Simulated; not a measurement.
Reactions of C2H4Cl2Si, SMILES `C=C[SiH](Cl)Cl`.

Calculated with an electronic-structure code (gas phase, PBE0-D4/def2-TZVP geometries, no zero-point term in ΔE). CBS: MP2 limit from def2 TZ/QZ plus the TZ coupled-cluster correction, frozen cores. This one scheme is used for every species. Functionals use def2-TZVPP. def2 core potentials past Kr. For Br, Ge, Sn outer-core shells are correlated without core-valence functions, which leaves a few kJ/mol of doubt a bond. Scalar relativity is left out up to krypton. Each species was taken in one conformer, which may not be the lowest.

```csv
reaction,ωB97X-V (eV),r2SCAN-D4 (eV),ωB97M-V (eV),CCSD(T)/CBS(def2) (eV)
`C=C[SiH](Cl)Cl` + `C=C[SiH](Cl)C=C` → `C=C[SiH](Cl)/C=C\[SiH](Cl)Cl` + `C=C`,0.11,0.10,0.10,0.11
`C=C[SiH](Cl)Cl` + HBr → `C=C[SiH](Cl)Br` + HCl,0.06,0.05,0.06,0.02
`C=C[SiH](Cl)Cl` + `[Cl][SnH2][Br]` → `C=C[SiH](Cl)Br` + `[Cl][SnH2][Cl]`,0.18,0.19,0.19,0.18
`C=C[SiH](Cl)Cl` + `Cl[SiH2][S][GeH2][Cl]` → `C=C[SiH](Cl)S[SiH2]Cl` + `[Cl][GeH2][Cl]`,0.11,0.11,0.11,0.14
`C=C[SiH](Cl)Cl` + `O[Si](O)(O)O` → `C=CO[Si](O)(O)O` + `Cl[SiH2]Cl`,0.75,0.76,0.80,0.86
`C=C[SiH](Cl)Cl` + H₂O → `C=C[SiH](O)Cl` + HCl,-0.05,-0.04,-0.04,-0.01
`C=C[SiH](Cl)Cl` + H₂ → `C=C[SiH2]Cl` + HCl,0.84,0.92,0.88,0.87
`C=C[SiH](Cl)Cl` → `Cl[Si]Cl` + `C=C`,1.74,1.73,1.53,1.64
`C=C[SiH](Cl)Cl` + `CO[SiH](O)F` → `O[SiH](F)[SiH](Cl)Cl` + `C=COC`,1.82,1.79,1.93,1.97
`C=C[SiH](Cl)Cl` + NH₃ → `N[SiH](Cl)Cl` + `C=C`,-0.58,-0.58,-0.59,-0.56
```

Largest T1 diagnostic: 0.013, for `Cl[Si]Cl`.

Wall times of runs on species here (2 to 16 atoms): PBE0-D4/def2-TZVPP single point (25 runs), 0.05 to 21 s each on 2 to 4 threads, plus one NVIDIA H100 GPU for 5 of the runs; PBE0-D4/def2-TZVP vibrational analysis (20 runs), 0.15 s to 4.5 min each on 2 to 4 threads, plus one NVIDIA H100 GPU for one of the runs. They ran on various AMD EPYC and Arm Neoverse processors (where recorded). Some hosts and some GPUs were shared with other jobs. The program was a development build.
